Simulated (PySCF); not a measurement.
Several orderings of computed values.

All species are isolated and taken at one optimised geometry, non-relativistic unless stated; the electronic structure was computed with PySCF and density fitting.

Dipoles, sizes and rotational constants follow the conformer. The torsions of the flexible species, by atom-mapped SMILES:
- `[O:1]=[S:2](=[O:3])([OH:4])[C:5]([F:6])([F:7])[C:8]([F:9])([F:10])[C:11]([F:12])([F:13])[F:14]`: O1–S2–C5–F6 -71°, S2–C5–C8–F9 42°, C5–C8–C11–F12 -71°, H–O4–S2–O1 -148°
- `[CH3:1][CH2:2]/[CH:3]=[N:4]\[NH:5][CH:6]1[CH2:7][CH2:8][CH2:9]1`: C1–C2–C3–N4 -85°, C3–N4–N5–C6 165°, N4–N5–C6–C7 -104°
- `[CH2:1]=[CH:2]/[CH:3]=[N:4]/[NH:5][CH2:6][CH:7]([CH3:8])[CH3:9]`: C1–C2–C3–N4 -179°, C3–N4–N5–C6 -161°, N4–N5–C6–C7 78°, N5–C6–C7–C8 61°
- `[F:1][C:2]1=[CH:3][CH2:4][C:5]([C:6]([F:7])=[C:8]([F:9])[F:10])=[CH:11][O:12]1`: C4–C5–C6–F7 180°
- `[CH3:1][CH2:2][N:3]([CH3:4])/[N:5]=[CH:6]\[CH:7]1[CH2:8][CH2:9]1`: C1–C2–N3–C4 -68°, C2–N3–N5–C6 -166°, N5–C6–C7–C8 159°
- `[H]/[C:1]=[CH:2]\[N:3]=[C:4]1/[CH2:5][CH2:6][C@@H:7]1[CH3:8]`: C1–C2–N3–C4 179°
- `[NH2:1][CH2:2][C:3]1=[CH:4][CH2:5][CH:6][CH:7]=[CH:8]1`: N1–C2–C3–C4 -105°, H–N1–C2–C3 60°, H–N1–C2–C3 -58°

The conformers of `C=C[C@@H]1CCNN1CC`, `O=[P@@]1(P)C=C([SiH3])CC1` and `C[Si@H]1CC[P@](=O)(P)CC1` aren't listed.

Problem. Rank by dipole moment, lowest first (PBE0/pcSseg-1 at GFN2-xTB geometries).
A. `FC1=CCC(C(F)=C(F)F)=CO1`
B. `C=C/C=N/NCC(C)C`
C. `O=S(=O)(O)C(F)(F)C(F)(F)C(F)(F)F`
D. `CC/C=N\NC1CCC1`

Solution. A (1.14 D), D (1.86 D), B (2.12 D), C (2.72 D).

Problem. By how much do the two ends of that ranking differ?

Solution. By 1.58 D, between `O=S(=O)(O)C(F)(F)C(F)(F)C(F)(F)F` and `FC1=CCC(C(F)=C(F)F)=CO1`.

Problem. Rank by smallest rotational constant, lowest first (GFN2-xTB).
A. `[H]/[C]=C\N=C1/CC[C@@H]1C` [radical]
B. `C=C/C=N/NCC(C)C`
C. `CCN(C)/N=C\C1CC1`
D. `O=S(=O)(O)C(F)(F)C(F)(F)C(F)(F)F`
E. `NCC1=CC[CH]C=C1` [radical]
F. `C(F)(C1CC=C(OC=1)F)=C(F)F`

Solution. F (0.398 GHz), D (0.450 GHz), B (0.578 GHz), C (0.710 GHz), A (1.038 GHz), E (1.187 GHz).

Problem. Rank by HOMO–LUMO gap, lowest first (PBE0/pcSseg-1 at GFN2-xTB geometries).
A. `FC1=CCC(C(F)=C(F)F)=CO1`
B. `CN(CC)/N=C\C1CC1`
C. `C=C/C=N/NCC(C)C`
D. `C=C[C@@H]1CCNN1CC`

Solution. C (5.17 eV), A (5.36 eV), D (5.84 eV), B (6.35 eV).

Problem. Rank by HOMO energy, highest first (PBE0/pcSseg-1 at GFN2-xTB geometries).
A. `C[Si@H]1CC[P@](=O)(P)CC1`
B. `C=C/C=N/NCC(C)C`
C. `O=S(=O)(O)C(F)(F)C(F)(F)C(F)(F)F`
D. `O=[P@@]1(P)C=C([SiH3])CC1`
E. `FC1=CCC(C(F)=C(F)F)=CO1`

Solution. B (-5.76 eV), E (-6.52 eV), A (-7.10 eV), D (-7.32 eV), C (-9.82 eV).

Cost: 10 timed runs behind this (inputs of 15 to 23 atoms) took 36 s to 2.4 min of wall time each (median 62 s), on one thread of AMD EPYC or Arm Neoverse V1 (where recorded). Some hosts were shared, so the times are rough.
